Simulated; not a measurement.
The numbers below are computed, except where a source is named.
Species: Al3+. Configuration: [Ne]. Level of theory: Dirac Kohn-Sham, PBEsol, spin-unpolarised, spherical densities, point nucleus (a radial shooting solver on a logarithmic mesh with Libxc functionals).

Normalised radial functions P(r) = r R(r) (large component), r in bohr:

r,1s1/2,2s1/2,2p3/2
0.01056,0.8413,0.2192,0.0072
0.01171,0.9191,0.2394,0.0088
0.01289,0.9960,0.2593,0.0106
0.01431,1.0845,0.2821,0.0129
0.01587,1.1786,0.3063,0.0157
0.01747,1.2702,0.3297,0.0189
0.01939,1.3743,0.3562,0.0230
0.02151,1.4828,0.3837,0.0279
0.02368,1.5864,0.4096,0.0333
0.02628,1.7014,0.4381,0.0403
0.02892,1.8091,0.4644,0.0480
0.03209,1.9261,0.4923,0.0580
0.03561,2.0415,0.5190,0.0698
0.0392,2.1449,0.5419,0.0827
0.04349,2.2511,0.5640,0.0991
0.04788,2.3414,0.5808,0.1168
0.05312,2.4280,0.5941,0.1392
0.05895,2.4997,0.6009,0.1653
0.06489,2.5496,0.6001,0.1932
0.072,2.5830,0.5901,0.2278
0.07989,2.5916,0.5689,0.2674
0.08794,2.5751,0.5379,0.3087
0.09758,2.5286,0.4905,0.3590
0.1074,2.4582,0.4329,0.4106
0.1192,2.3517,0.3544,0.4720
0.1322,2.2149,0.2587,0.5391
0.1456,2.0639,0.1550,0.6056
0.1615,1.8775,0.0268,0.6817
0.1792,1.6726,-0.1162,0.7610
0.1973,1.4731,-0.2589,0.8356
0.2189,1.2531,-0.4215,0.9161
0.241,1.0533,-0.5749,0.9880
0.2674,0.8476,-0.7391,1.0608
0.2967,0.6597,-0.8947,1.1251
0.3266,0.5066,-1.0247,1.1742
0.3624,0.3662,-1.1440,1.2132
0.3989,0.2609,-1.2290,1.2339
0.4426,0.1724,-1.2888,1.2374
0.4911,0.1080,-1.3119,1.2201
0.5406,0.0666,-1.2995,1.1851
0.5998,0.0370,-1.2505,1.1272
0.6656,0.0192,-1.1683,1.0504
0.7326,0.0098,-1.0677,0.9651
0.8129,0.0043,-0.9391,0.8607
0.8948,0.0019,-0.8095,0.7569
0.9929,0.0007,-0.6657,0.6410
1.102,0.0002,-0.5266,0.5266
1.213,0.0001,-0.4087,0.4265
1.346,0.0000,-0.2975,0.3277
1.493,0.0000,-0.2061,0.2421
1.644,0.0000,-0.1401,0.1760
1.824,0.0000,-0.0871,0.1189
2.007,0.0000,-0.0530,0.0789
2.228,0.0000,-0.0289,0.0477

1s1/2: eigenvalue -1543.3 eV, 0 radial nodes, <r> = 0.120 bohr, 90 % of the charge inside 0.215 bohr. 2s1/2: eigenvalue -142.26 eV, 1 radial node at r = 0.165 bohr, <r> = 0.624 bohr, 90 % of the charge inside 0.986 bohr. 2p3/2: eigenvalue -103.81 eV, 0 radial nodes, <r> = 0.598 bohr, 90 % of the charge inside 1.01 bohr.

Run time: the calculation behind this took 0.08 s of wall time on one thread (processor not recorded).
